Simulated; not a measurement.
A set of 12 reactions (ligand exchange), with CCSD(T)/CBS values in kJ/mol:

```tsv
reaction	ΔE
`[SiH3]O[SiH2]CCl` + `[OH][SnH3]` → `[SiH3][O][SnH3]` + `O[SiH2]CCl`	-2.3
`C=C[SiH2]BF` + NH₃ → `N[SiH2]BF` + `C=C`	-39.0
`[CH3][GeH2][C](=N)F` + CH₃SH → `C[S][GeH2][CH3]` + `N=CF`	-61.6
`C[Se][SiH]([Se]C)[Se]C` + `[SiH3][SeH]` → `C[Se][Se][SiH3]` + `C[Se][SiH2][Se]C`	62.8
`FC(F)(F)OB(Cl)Cl` + `CC(=O)O` → `CC(=O)OB(Cl)Cl` + `OC(F)(F)F`	11.8
`C=C[SiH2]BF` + H₂Se → `FB[SeH]` + `C=C[SiH3]`	-103.5
`F[SiH2]/C=C/[SiH3]` + `C[NH][GeH3]` → `C[N]([GeH3])[SiH2]F` + `C=C[SiH3]`	-81.3
`[OH][Ge]([SiH3])([Cl])[Cl]` + HCl → `[OH][Ge]([Cl])([Cl])[Cl]` + SiH₄	-36.7
`O[SiH2][SiH2][SiH3]` + `O[SiH]` → `[SiH]O[SiH3]` + `O[SiH2][SiH3]`	-84.5
`BN(C=C)[SiH2]Cl` + HI → `Cl[SiH2]I` + `BNC=C`	-42.7
`C[O][In]([CH3])[OH]` + `O[SiH3]` → `C[O][In]([OH])[O][SiH3]` + CH₄	-51.9
`C=C[SiH2]BF` + `O[SiH2]F` → `C=C[SiH2]O[SiH2]F` + `BF`	-140.1
```

Program: an electronic-structure code. Geometries: PBE0-D4/def2-TZVP. ΔE: electronic, gas phase. CBS: MP2 limit from def2 TZ/QZ plus the TZ coupled-cluster correction, frozen cores. This one scheme is used for every species. DFT in def2-TZVPP. B3LYP here is the variant with VWN-RPA as its local correlation; programs differ in this. def2 core potentials past Kr. For Ge, I, In, Se, Sn outer-core shells are correlated without core-valence functions, which leaves a few kJ/mol of doubt a bond. Scalar relativity is left out up to krypton. Each species was taken in one conformer, which may not be the lowest.

(1) Give the mean, mean absolute and largest difference (level minus CCSD(T)/CBS, kJ/mol) for: PBE-D4, r2SCAN-D4, PBE0-D4, B3LYP-D4, ωB97M-V, B2PLYP, PBE, PBE0, MP2/def2-TZVPP, SCS-MP2/def2-TZVPP, CCSD/def2-TZVPP, CCSD(T)/def2-TZVPP, MP2/def2-QZVPP, CCSD/CBS(def2). (Estimate.)

The largest T1 diagnostic in the set is 0.016, for `C[O][In]([OH])[O][SiH3]` (customary mark 0.02).

CCSD(T)/CBS is a level of theory with its own doubt, and the functionals carry their triple-zeta basis error, so these figures describe this set and don't rank the functionals.

Results:

(1) The program gave:
```csv
level,mean,mean absolute,largest
PBE-D4,6.3,9.1,25.4
r2SCAN-D4,0.8,3.3,8.6
PBE0-D4,3.9,6.2,17.3
B3LYP-D4,-0.3,2.0,-8.1
ωB97M-V,0.0,2.4,5.7
B2PLYP,-2.4,3.5,-8.7
PBE,5.5,10.6,28.4
PBE0,3.1,7.2,17.9
MP2/def2-TZVPP,-2.3,4.6,-9.7
SCS-MP2/def2-TZVPP,-3.7,4.6,-13.0
CCSD/def2-TZVPP,-0.4,2.7,7.6
CCSD(T)/def2-TZVPP,0.6,1.8,9.1
MP2/def2-QZVPP,-2.9,4.2,-9.2
CCSD/CBS(def2),-1.0,1.4,-4.6
```

Wall-clock times of runs on species here (2 to 17 atoms): PBE-D4/def2-TZVPP single point (45 runs), 0.25 to 9 s each on 2 to 4 threads, plus one NVIDIA H100 GPU for 4 of the runs; r2SCAN-D4/def2-TZVPP single point (45 runs), 0.6 to 16 s each on 2 to 4 threads, plus one NVIDIA H100 GPU for 4 of the runs; PBE0-D4/def2-TZVP relaxation (45 runs), 0.65 s to 3 min each on 2 to 4 threads, plus one NVIDIA H100 GPU for 5 of the runs; PBE0-D4/def2-TZVP vibrational analysis (42 runs), 1.5 s to 4.9 min each on 2 to 4 threads, plus one NVIDIA H100 GPU for 2 of the runs. They ran on various AMD EPYC, Arm Neoverse and Intel Xeon processors (where recorded). Some hosts and some GPUs were shared, so the times are rough. The program was a development build.
